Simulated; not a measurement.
Computed with an electronic-structure code on PBE0-D4/def2-TZVP structures; ΔE is electronic, products minus reactants. CCSD(T)/CBS is the MP2 limit (def2-TZVPP, def2-QZVPP) plus CCSD(T) − MP2 in def2-TZVPP, frozen cores. Functionals use def2-TZVPP. Elements past krypton have def2 core potentials. For Zr outer-core shells are correlated without core-valence functions, which leaves a few kJ/mol of doubt a bond. One conformer a species, not always the lowest.

`C#[C][Zr]([F])([Cl])[Cl]` + `C[SiH2][SiH](O)F` → `C#[C][Zr]([OH])([F])[Cl]` + `C[SiH2][SiH](F)Cl`  (redistribution)

```csv
level,ΔE (kcal/mol)
PBE0,5.1
MP2/def2-TZVPP,5.7
HF/CBS(def2),7.3
CCSD/CBS(def2),5.2
```

Problem. What does CCSD(T)/CBS give? (Estimate.)

Solution. The calculation gave: +5.3 kcal/mol. The listed levels differ from it by -0.2, 0.4, 2.0, -0.1 kcal/mol.

Largest T1 diagnostic among the species: 0.017.

In def2-TZVPP, CCSD(T) changes the Hartree–Fock value by −1.2 kcal/mol (the triples alone add +0.2 kcal/mol) and MP2 changes it by −1.3 kcal/mol.

CCSD(T)/CBS has its own doubt, a few kJ/mol and more with outer-core shells, so smaller differences from it don't rank the levels.

Wall-clock times of runs on species here (7 to 12 atoms): PBE0-D4/def2-TZVPP single point (4 runs), 3.8 to 6 s each; CCSD(T)/def2-TZVPP single point (4 runs), 3.1 to 6.1 min each. They ran on 4 threads of various Arm Neoverse processors. The hosts were shared with other jobs. The program was a development build.
